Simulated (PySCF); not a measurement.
These are PBE-D3(BJ)/def2-TZVP // TPSS-D3(BJ)/def2-SVP (PySCF) values and carry that method's errors. Isolated molecules, 0 K electronic values unless said otherwise. 

Reference species: [Zr(CH3)4] (neutral, multiplicity 1).

```yaml
HOMO–LUMO gap: 4.28 eV
LUMO: -1.83 eV
mean_distance_from_the_central_atom_to_its_bonded_neighbours: 2.233 Å
charge on the central atom (Mulliken): 1.40 e
```

After one change: the HOMO–LUMO gap falls by 0.13 eV; the LUMO drops by 0.74 eV; the mean distance from the central atom to its bonded neighbours drops by 0.179 Å; the charge on the central atom (Mulliken) falls by 0.08 e.

### Question
What was changed between the two runs? The new species is one of these.
(A) [Nb(=O)(CH3)3]
(B) [W(=O)2(CH3)2]
(C) [Ta(=O)(CH3)3]
(D) [Hf(CH3)4]

### Answer
A, [Nb(=O)(CH3)3]
